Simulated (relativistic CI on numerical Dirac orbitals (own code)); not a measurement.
**Electric-dipole transitions in Fm XXI**

Method of calculation: Dirac-Coulomb-Breit CI, orbitals from a KLI potential per configuration, a model potential for QED, unscaled Slater integrals (own radial code, finite nucleus).

Configurations in the expansion (outside the closed core [Kr] 4d10 4f14 5s2): 5p⁶5d¹⁰6s², 5p⁶5d¹⁰6s5f, 5p⁶5d¹⁰6s6p, 5p⁶5d¹⁰6s6d, 5p⁶5d⁹6s²5f, 5p⁶5d¹⁰5f6d, 5p⁶5d¹⁰6s6f, 5p⁶5d¹⁰6p6d, 5p⁶5d¹⁰5f5g, 5p⁶5d¹⁰6s6g, 5p⁶5d¹⁰6s5g, 5p⁶5d¹⁰5g6p, 5p⁶5d¹⁰6s7s, 5p⁶5d⁹6s²5g, 5p⁶5d⁹6s²6p, 5p⁵5d¹⁰6s²5f, 5p⁶5d¹⁰6s7p, 5p⁶5d¹⁰5f6g, 5p⁶5d¹⁰6p6g, 5p⁶5d¹⁰5f², 5p⁶5d⁹5f³, 5p⁶5d¹⁰6p², 5p⁶5d⁹5f6p², 5p⁶5d¹⁰5f6p, 5p⁶5d⁹5f²6p, 5p⁶5d¹⁰6d², 5p⁶5d⁹5f6d², 5p⁶5d¹⁰5g², 5p⁶5d⁹5f5g², 5p⁶5d¹⁰5f6f, 5p⁶5d⁹5f²6f. Double excitations out of closed p, d and f shells are left out; levels of such configurations are missing from the list, as are those of other unlisted configurations, and high levels can miss mixing partners. Some configurations lack a partner that the ground configuration has and come out too high, among them 5p⁶5d⁹6s²5g, 5p⁶5d⁹6s²6p, 5p⁵5d¹⁰6s²5f.

```csv
λ vac (Å),Lower,Upper,A (s⁻¹),log gf,S velocity/length
64.445,5p⁶5d¹⁰6s² ¹S0 [1],5p⁶5d⁹6s²5f ¹P°1 [347],5.47e+12,1.01,0.56
67.433,5p⁶5d¹⁰6s² ¹S0 [1],5p⁶5d¹⁰6s7p ³P°1 [229],5.21e+11,0.03,0.71
85.824,5p⁶5d¹⁰6s5f ³F°3 [3],5p⁶5d¹⁰6s5g ¹G4 [83],2.17e+11,0.33,0.91
86.562,5p⁶5d¹⁰6s5f ³F°2 [2],5p⁶5d¹⁰6s5g ³G3 [80],8.65e+11,0.83,0.89
86.877,5p⁶5d¹⁰6s5f ³F°3 [3],5p⁶5d¹⁰6s5g ³G4 [81],6.84e+11,0.84,0.90
88.182,5p⁶5d¹⁰6s5f ¹F°3 [5],5p⁶5d¹⁰6s5g ¹G4 [83],7.27e+11,0.88,0.90
88.534,5p⁶5d¹⁰6s5f ³F°4 [4],5p⁶5d¹⁰6s5g ³G5 [82],9.03e+11,1.07,0.89
89.295,5p⁶5d¹⁰6s5f ¹F°3 [5],5p⁶5d¹⁰6s5g ³G4 [81],1.83e+11,0.29,0.88
91.352,5p⁶5d¹⁰5f² ¹I6 [18],5p⁶5d¹⁰5f5g ¹K°7 [142],1.44e+11,0.43,0.74
92.334,5p⁶5d¹⁰5f² ¹G4 [11],5p⁶5d¹⁰5f5g ³G°5 [110],1.31e+11,0.27,0.78
92.406,5p⁶5d¹⁰5f² ³H5 [10],5p⁶5d¹⁰5f5g ³I°6 [106],1.19e+11,0.30,0.76
92.422,5p⁶5d¹⁰5f² ³H4 [8],5p⁶5d¹⁰5f5g ³I°5 [96],1.52e+11,0.33,0.78
93.123,5p⁶5d¹⁰5f² ³H6 [13],5p⁶5d¹⁰5f5g ³I°7 [111],1.93e+11,0.58,0.74
93.163,5p⁶5d¹⁰5f² ³F4 [16],5p⁶5d¹⁰5f5g ¹H°5 [119],2.11e+11,0.48,0.75
117.08,5p⁶5d¹⁰6s5f ¹F°3 [5],5p⁶5d¹⁰6s6d ¹D2 [41],1.24e+11,0.11,0.92
117.92,5p⁶5d¹⁰6s5f ³F°4 [4],5p⁶5d¹⁰6s6d ³D3 [40],1.21e+11,0.25,0.84
120.43,5p⁶5d¹⁰6s5f ³F°3 [3],5p⁶5d¹⁰6s6d ³D2 [39],1.20e+11,0.11,0.86
122.83,5p⁶5d¹⁰5f² ³H5 [10],5p⁶5d¹⁰5f6d ³G°4 [51],9.33e+10,0.28,0.88
123.60,5p⁶5d¹⁰5f² ³H6 [13],5p⁶5d¹⁰5f6d ³G°5 [55],1.13e+11,0.46,0.87
123.79,5p⁶5d¹⁰5f² ¹I6 [18],5p⁶5d¹⁰5f6d ¹H°5 [61],1.52e+11,0.58,0.87
125.80,5p⁶5d¹⁰5f² ³H4 [8],5p⁶5d¹⁰5f6d ³G°3 [44],1.38e+11,0.36,0.86
139.61,5p⁶5d¹⁰6s6p ³P°0 [6],5p⁶5d¹⁰6s6d ³D1 [38],1.74e+11,0.18,0.93
141.37,5p⁶5d¹⁰6s6p ³P°1 [7],5p⁶5d¹⁰6s6d ³D2 [39],2.85e+11,0.63,0.97
150.32,5p⁶5d¹⁰5f6p ³G3 [21],5p⁶5d¹⁰5f6d ³H°4 [43],1.49e+11,0.66,0.77
150.75,5p⁶5d¹⁰5f6p ³G4 [24],5p⁶5d¹⁰5f6d ³H°5 [48],1.37e+11,0.71,0.78
175.58,5p⁶5d¹⁰6s5f ³F°2 [2],5p⁶5d¹⁰5f6p ³D1 [31],1.05e+11,0.16,1.48
177.05,5p⁶5d¹⁰6s5f ¹F°3 [5],5p⁶5d¹⁰5f6p ¹D2 [35],9.45e+10,0.35,1.50
177.62,5p⁶5d¹⁰6s6p ¹P°1 [26],5p⁶5d¹⁰6p² ³P2 [49],2.07e+11,0.69,1.23
178.70,5p⁶5d¹⁰6s5f ³F°2 [2],5p⁶5d¹⁰5f6p ³F2 [29],7.73e+10,0.27,1.52
179.44,5p⁶5d¹⁰6s5f ³F°4 [4],5p⁶5d¹⁰5f6p ³G5 [34],9.13e+10,0.69,1.41
179.52,5p⁶5d¹⁰6s5f ³F°3 [3],5p⁶5d¹⁰5f6p ³G4 [30],8.55e+10,0.57,1.43
179.58,5p⁶5d¹⁰6s5f ³F°4 [4],5p⁶5d¹⁰5f6p ³F4 [33],5.09e+10,0.35,1.53
181.92,5p⁶5d¹⁰6s5f ³F°2 [2],5p⁶5d¹⁰5f6p ³F3 [28],4.19e+10,0.16,1.45
182.72,5p⁶5d¹⁰6s5f ¹F°3 [5],5p⁶5d¹⁰5f6p ³F4 [33],4.01e+10,0.26,1.42
182.84,5p⁶5d¹⁰6s5f ¹F°3 [5],5p⁶5d¹⁰5f6p ³D3 [32],6.42e+10,0.35,1.56
183.32,5p⁶5d¹⁰6s5f ³F°3 [3],5p⁶5d¹⁰5f6p ³F3 [28],4.89e+10,0.24,1.57
183.41,5p⁶5d¹⁰6s6d ³D1 [38],5p⁶5d¹⁰6s6f ³F°2 [239],2.42e+11,0.79,0.92
185.22,5p⁶5d¹⁰6s² ¹S0 [1],5p⁶5d¹⁰6s6p ¹P°1 [26],1.11e+11,0.23,0.67
186.16,5p⁶5d¹⁰6s6d ³D3 [40],5p⁶5d¹⁰6p6d ³F°4 [315],2.60e+11,1.08,0.93
205.93,5p⁶5d¹⁰6s6p ³P°2 [25],5p⁶5d¹⁰6s6d ³D3 [40],1.25e+11,0.74,0.92
225.67,5p⁶5d¹⁰5f6p ³F4 [33],5p⁶5d¹⁰5f6d ¹H°5 [61],5.96e+10,0.70,0.65
226.13,5p⁶5d¹⁰5f6p ³G4 [30],5p⁶5d¹⁰5f6d ³G°5 [55],6.62e+10,0.75,0.65
226.71,5p⁶5d¹⁰5f6p ³F3 [28],5p⁶5d¹⁰5f6d ³G°4 [51],5.73e+10,0.60,0.64
227.61,5p⁶5d¹⁰5f6p ³G5 [34],5p⁶5d¹⁰5f6d ³H°6 [60],7.38e+10,0.87,0.65
346.28,5p⁶5d¹⁰6s5f ³F°4 [4],5p⁶5d¹⁰5f6p ³D3 [23],1.00e+10,0.10,2.08
```

Terms are leading LS components. Brackets give the number of a level in order of energy, since labels repeat. The list gives strong lines, with weight on those to low levels, among the lowest 400 of 5461 levels, so that lines to higher ones, which can be the strongest, are missing. Levels whose partners in the same complex of configurations lie outside the list can be far off, and so can their lines. Rates are taken at the computed energies, electric ones in the length gauge. A velocity-to-length ratio far from 1 marks an uncertain rate.

At this charge transitions that keep the count of f electrons are usually good to a few per cent. Terms inside the open d or f shell come out 10 to 20 % too wide with unscaled integrals. Levels that differ in their count of f electrons can be misplaced by several ten thousand cm⁻¹, since the correlation energy of f electrons is missing or only estimated; rates across such gaps can be off by orders of magnitude.

From the table, what is the radiative lifetime of 5p⁶5d¹⁰6s5g ¹G4?

The listed rates from this level add up to about 9.43e+11 s⁻¹, 100 % of its decay; with all channels τ = 1.06e-12 s.

LS names give the leading component of a level, which can be under half, so a name can repeat, a term be missing and a line seem to break the LS rules.

The run behind this took 7.6 s (wall time) on one thread of Intel Xeon 6975P-C (Granite Rapids). The host was shared, so the time is rough.
